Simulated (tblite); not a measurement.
C₄H₈O₂SSi.
Z-matrix (Å and degrees, GFN2-xTB geometry), rows numbered from 1:
```
C 
C   1  1.5022
O   2  1.2064  1  123.86
C   2  1.5149  1  114.57  3  -177.31
C   4  1.5280  2  113.35  1  -156.01
O   5  1.3967  4  112.27  2   -77.41
Si  6  1.6187  5  120.10  4   -12.40
S   4  1.8318  2  101.81  1    87.06
H   1  1.0864  2  110.23  3     8.56
H   1  1.0874  2  109.77  3   130.18
H   1  1.0891  2  108.96  3  -111.45
H   4  1.0893  2  112.35  1   -28.09
H   5  1.0961  4  109.85  2   162.04
H   5  1.0956  4  109.21  2    42.35
H   7  1.4494  6  112.80  5   102.98
H   7  1.4473  6  109.11  5  -122.50
```

Computed with GFN2-xTB (tblite): harmonic, unscaled wavenumbers at the GFN2-xTB geometry, gas phase. The method is semi-empirical: single wavenumbers can be off by several per cent or more. Modes of hydrogen on silicon can be 10 to 20 % off. One conformer, not necessarily the lowest.

Harmonic wavenumbers (cm⁻¹): 50.6, 83.5, 119.8, 132.0, 171.0, 232.1, 310.4, 382.2, 479.3, 488.3, 516.2, 545.4, 576.6, 640.3, 673.1, 765.8, 772.0, 811.4, 816.1, 970.6, 986.6, 1008.3, 1027.3, 1103.6, 1132.2, 1152.4, 1208.5, 1270.2, 1319.8, 1364.4, 1446.4, 1451.7, 1462.4, 1754.2, 2380.0, 2405.5, 2920.4, 2940.9, 2991.3, 3016.0, 3039.3, 3059.2.

A = 2337, B = 1277, C = 1128 MHz; mass 148.001 u (most abundant isotopes); point group C1, symmetry number 1.

What is the zero-point energy?

½Σν̃ = 24989 cm⁻¹ = 298.93 kJ/mol.

What is S at 400 K and 1 bar for an ideal gas of classical rigid rotors and harmonic oscillators?

Translation 177.29, rotation 124.78, vibration 151.57: S = 453.6 J/(mol K).

And Cp and H(400 K) − H(0)?

Cp = 187.81 J/(mol K), of which vibrations give 154.55 (their classical limit is 42 R = 349.2); H(400 K) − H(0) = 44.99 kJ/mol without the zero-point energy, 31.68 from vibrations.

Which modes carry the vibrational entropy at 400 K?

50.6 cm⁻¹: 22.49; 83.5 cm⁻¹: 18.35; 119.8 cm⁻¹: 15.38; 132.0 cm⁻¹: 14.59; 171.0 cm⁻¹: 12.49; 232.1 cm⁻¹: 10.05 J/(mol K); the other 36 give 58.23 together.

Blend soft modes into free rotors: weight 1/[1 + (100 cm⁻¹/ν̃)⁴] for the oscillator and the rest for a rotor with moment μB/(μ + B), μ = h/(8π²ν), B = 10⁻⁴⁴ kg m². What vibrational entropy results?

140.74 J/(mol K) in place of 151.57, which changes −T·S at 400 K by +4.33 kJ/mol.

How do the functions run with temperature in this model?

| T (K) | S (J/(mol K)) | Cp (J/(mol K)) | H − H(0) (kJ/mol) | G − H(0) (kJ/mol) | ln q(vib) |
| --- | --- | --- | --- | --- | --- |
| 50 | 244.2 | 53.7 | 2.05 | -10.16 | 0.42 |
| 100 | 288.2 | 74.6 | 5.29 | -23.53 | 1.52 |
| 298.15 | 403.8 | 151.8 | 27.64 | -92.77 | 6.27 |
| 373.15 | 440.9 | 179.0 | 40.06 | -124.46 | 8.06 |
| 500 | 498.8 | 216.7 | 65.26 | -184.12 | 11.07 |
| 750 | 597.1 | 267.5 | 126.32 | -321.50 | 16.71 |
| 1000 | 678.8 | 299.7 | 197.49 | -481.28 | 21.89 |

q(vib) and H(0) count from the zero-point level.

What must be added to the electronic energy to get the Gibbs energy at 400 K and 1 bar?

ZPE + [H(400 K) − H(0)] − T·S = 298.93 + 44.99 − 181.45 = 162.47 kJ/mol.

Hindered rotation and anharmonicity are outside this model. Other conformers, if any are populated, would add a mixing term that is left out. The structure is chiral; the term R ln 2 for an equal mix with its mirror image is left out.

On an Arm Neoverse V1 with one thread, shared host with 32 logical CPUs at a one-minute load of 5.0, this took 0.61 s. This covers the Hessian and the dipole derivatives.
